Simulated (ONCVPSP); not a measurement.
Scattering properties, ONCV potential for Pt (Z = 78)

platinum (Pt), optimised norm-conserving Vanderbilt (ONCV), made with ONCVPSP 4.0.1 (PBEsol, fully relativistic). Core [Kr] 4d10 4f14, reference 5s2 5p6 5d9 6s1. Waves: 5s+6s: rc 1.50 bohr, ncon 4, nbas 8, qcut 7.4 1/bohr, 2 projectors; 5p: rc 1.85 bohr, ncon 4, nbas 7, qcut 8.7 1/bohr, 2 projectors, debl 2.4 Ha; 5d: rc 2.20 bohr, ncon 4, nbas 8, qcut 7.5 1/bohr, 1 projector. Local part: polynomial inside 1.15 bohr (lpopt 5, dvloc0 6 Ha). Core correction: none.

Open shells are filled in proportion to 2j + 1.

The phase is arctan(r·R′/R) of the radial function R(r), unwrapped; energies in Ha, scanned from -5 to 5 Ha. A pole is an energy at which the radial function vanishes at the test radius. The pseudo phase is shifted by a multiple of π to meet the all-electron one at the reference energy, and phase errors are pseudo minus all-electron; the curves can meet again beyond the range given. Levels narrower than the energy grid can be missing from the lists of poles.

Q: For each channel, where are the poles, and over which energies does the pseudopotential scatter like the atom?

A:

```tsv
channel	radius (bohr)	reference energy (Ha)	poles, all-electron	poles, pseudo	unbroken range about the reference energy with phases within 0.05 rad	phase error 1 Ha above the reference energy (rad)
s	1.52	-0.21	-3.15	-3.15	the whole range	-0.000
p3/2	1.88	-1.91	-1.58	-1.58	the whole range	-0.000
p1/2	1.88	-2.46	-2.26, 4.86	-2.26, 4.82	the whole range	+0.000
d5/2	2.23	-0.21	0.22, 4.85	0.22, 4.72	the whole range	-0.001
d3/2	2.23	-0.26	0.12, 4.72	0.12, 4.68	the whole range	+0.001
```

Phases in the d5/2 channel:

```tsv
E (Ha)	all-electron	pseudo
-4.96	1.403	1.403
-4.72	1.398	1.398
-4.48	1.393	1.393
-4.24	1.387	1.387
-4.00	1.380	1.380
-3.76	1.373	1.373
-3.52	1.364	1.364
-3.28	1.354	1.354
-3.04	1.343	1.343
-2.80	1.331	1.331
-2.56	1.315	1.315
-2.32	1.297	1.297
-2.08	1.274	1.274
-1.84	1.245	1.245
-1.60	1.205	1.205
-1.36	1.146	1.146
-1.12	1.051	1.051
-0.88	0.866	0.866
-0.64	0.390	0.389
-0.40	-0.649	-0.649
-0.16	-1.257	-1.257
0.08	-1.491	-1.491
0.32	-1.618	-1.619
0.56	-1.712	-1.713
0.80	-1.801	-1.802
1.04	-1.905	-1.907
1.28	-2.052	-2.057
1.52	-2.303	-2.315
1.76	-2.785	-2.815
2.00	-3.488	-3.526
2.24	-3.986	-4.011
2.48	-4.239	-4.255
2.72	-4.379	-4.391
2.96	-4.465	-4.475
3.20	-4.525	-4.534
3.44	-4.569	-4.577
3.68	-4.604	-4.611
3.92	-4.632	-4.640
4.16	-4.656	-4.664
4.40	-4.677	-4.686
4.64	-4.696	-4.706
4.88	-4.714	-4.726
```

Cost: the ONCVPSP run behind this took 3.9 s on one thread (processor not recorded).
